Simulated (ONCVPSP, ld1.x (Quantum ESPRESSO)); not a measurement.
Hardness and transferability of assorted potentials

Generated with ld1.x 7.5 (TM, RRKJ, ultrasoft, PAW), atompaw 4.2 or ONCVPSP 4.0.1. The cutoff is in Ry: for ld1.x and atompaw files where the sum of valence levels is converged to 10 mRy in a Bessel basis, for ONCV files where the hardest occupied wave has 1 mHa per electron of residual kinetic energy. The error is the largest all-electron minus pseudo excitation energy over each file’s own test configurations (ionisations up to +4, promotions, holes and added fractions of an electron), all of which were solved. The labels leave out finer settings (local radius, basis sizes, second energies), which also bear on the numbers. Spin-polarised tests are not counted. The rows are a selection from randomly drawn settings: files with unsolved tests, undetermined cutoffs or missed reference levels are left out.

A true bound ghost makes a file unfit for plane-wave use even where its test errors are small: the radial tests pick states by their node count and pass the ghost by.

```csv
element,potential,cutoff (Ry),largest error (meV),bound ghosts
N,"ONCV, PW91, scalar-relativistic, rc 1.05/2.60/2.45 (spd), local s, core correction yes, reference 2s2 2p3, qcut 6.2/5.2/3.7, projectors 0/2/3",47,+5170,none
S,"TM, LDA (PZ), non-relativistic, rc 1.45/1.20/1.55 (spd), local p, core correction yes, reference 3s2 3p4",70,+227,none
S,"TM semilocal, PBEsol, scalar-relativistic, rc 1.15/1.60/1.60 (spd), local s, core correction yes, reference 3s2 3p4",55,+222,none
Tm,"ONCV, PBEsol, scalar-relativistic, rc 2.25/2.40/2.35 (spd), local smoothed, core correction yes, reference 5s2 5p6 5d1 6s0.5, qcut 5/5.5/4.1, projectors 3/2/3",20,+19,none
Am,"ONCV, PBE, non-relativistic, rc 2.25/2.75/2.75 (spd), local smoothed, core correction yes, reference 6s2 6p6 7s2, qcut 5.2/5.9/4.2, projectors 2/1/1",20,-22,none
```

Question: Fill in the row for Ru: ONCV, LDA (Perdew-Zunger), scalar-relativistic, rc 1.20/1.60/1.40 (spd), local smoothed, core correction yes, reference 4s2 4p6 4d7, qcut 7/9.7/6.5, projectors 3/2/2.

Answer: cutoff 100 Ry, largest error -2.6 meV, bound ghosts: none.

Question: Fill in the row for Pb: ONCV, revPBE, fully relativistic, rc 1.15/1.40/1.75 (spd), local smoothed, core correction yes, reference 5s2 5p6 5d10 6s2 6p2, qcut 8/9.1/8.8, projectors 2/3/2.

Answer: cutoff 137 Ry, largest error -1.7 meV, bound ghosts: none.

Question: Fill in the row for Ga: ONCV, PBEsol, scalar-relativistic, rc 1.50/2.75/2.70 (spd), local s, core correction yes, reference 4s1.5 4p1.5, qcut 4.4/3.4/4, projectors 0/1/3.

Answer: cutoff 122 Ry, largest error -256 meV, bound ghosts: p.

Timing: 8 timed runs behind this took 2.2 to 9.6 s of wall time each (median 4.4 s), on one thread (processor not recorded).
